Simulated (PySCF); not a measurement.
**Ionisation energy of Md⁹⁹⁺ by level of theory**

Md⁹⁹⁺ 1s2 (1S) → Md¹⁰⁰⁺ 1s1 (2S), as a difference of total energies. All numbers are calculated (PySCF 2.14, the spin-free X2C one-electron Hamiltonian (Gaussian nucleus), in an uncontracted even-tempered set (16 s from 400 bohr⁻², ratio 2.2; 7 p from 610 bohr⁻², ratio 2.4; 4 d from 1800 bohr⁻², ratio 2.4; 3 f from 2700 bohr⁻², ratio 2.4; 3 g from 4100 bohr⁻², ratio 2.4)). Correlated levels: nothing frozen; virtual orbitals above 40 to 60 times the deepest correlated orbital energy dropped. The calculations carry no spin-orbit coupling.

```csv
method,ionisation energy (eV),difference from reference (eV)
UHF,162626.2,+560.2
LDA,162492.9,+426.9
PBE,162680.4,+614.4
PBE0,162667.0,+601.0
r2SCAN,162667.6,+601.6
B3LYP,162666.0,+600.0
BP86,162700.8,+634.8
MP2 (all electrons),162629.5,+563.5
SCS-MP2 (all electrons),162630.1,+564.1
```

Reference: 162066 ± 7 eV (theoretical estimate listed by NIST; NIST Atomic Spectra Database, ionization energies).

For this ion Breit and QED terms and the two-electron picture change, all absent here, outweigh the differences among the correlated methods.
